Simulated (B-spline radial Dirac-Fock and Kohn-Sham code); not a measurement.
X-ray scattering factor of Ir³⁺

System: iridium as Ir³⁺, [Xe] 4f14 5d5 6p1 (an excited configuration).

Input of the calculation (task.json; shells as n, l, electrons):

```json
{"items": [{
  "Z": 77,
  "q": 3,
  "cfg": [[1, 0, 2], [2, 0, 2], [2, 1, 6], [3, 0, 2], [3, 1, 6], [3, 2, 10], [4, 0, 2], [4, 1, 6], [4, 2, 10], [4, 3, 14], [5, 0, 2], [5, 1, 6], [5, 2, 5], [6, 1, 1]],
  "A": 193,
  "rrms": 5.4032,
  "do": ["scatter"],
  "s": [0.0, 0.06, 0.07, 0.09, 0.12, 0.15, 0.18, 0.23, 0.29, 0.37, 0.46, 0.58, 0.73, 0.92, 1.16, 1.46, 1.84, 2.31, 2.91, 3.66, 4.61, 5.8, 7.3],
  "pz": [0, 0.1, 0.14, 0.2, 0.27, 0.39, 0.54, 0.76, 1.1, 1.5, 2.1, 2.9, 4.1, 5.7, 8.0, 11.0, 16.0, 22.0, 31.0, 43.0, 60.0],
  "hv_scatter": [1000, 2000, 17479.3, 30000, 50000, 100000, 200000, 500000]
}]}
```

Command: `python xray_run.py task.json out`

Model: relativistic Hartree-Fock (Dirac-Fock) wave functions, averaged over the configuration. Program: a radial atomic solver. f₀ is the Fourier transform of the spherical electron density, S the Waller-Hartree incoherent function, and s = sin θ/λ.

| s (Å⁻¹) | f₀ | S |
| --- | --- | --- |
| 0 | 74.000 | 0.000 |
| 0.06 | 72.901 | 1.254 |
| 0.07 | 72.524 | 1.650 |
| 0.09 | 71.635 | 2.524 |
| 0.12 | 70.029 | 3.945 |
| 0.15 | 68.190 | 5.404 |
| 0.18 | 66.208 | 6.859 |
| 0.23 | 62.755 | 9.242 |
| 0.29 | 58.585 | 11.995 |
| 0.37 | 53.282 | 15.492 |
| 0.46 | 47.931 | 19.212 |
| 0.58 | 41.895 | 23.682 |
| 0.73 | 35.757 | 28.323 |
| 0.92 | 29.525 | 33.068 |
| 1.16 | 23.585 | 38.114 |
| 1.46 | 18.775 | 43.508 |
| 1.84 | 15.404 | 49.189 |
| 2.31 | 12.732 | 54.384 |
| 2.91 | 9.770 | 58.738 |
| 3.66 | 7.004 | 62.318 |
| 4.61 | 5.252 | 65.394 |
| 5.8 | 4.247 | 67.946 |
| 7.3 | 3.248 | 69.961 |

f₀ starts at the number of electrons, 74, and has fallen to half at s ≈ 0.70 Å⁻¹. The sum of ⟨r²⟩ over the electrons is 43.02 bohr².
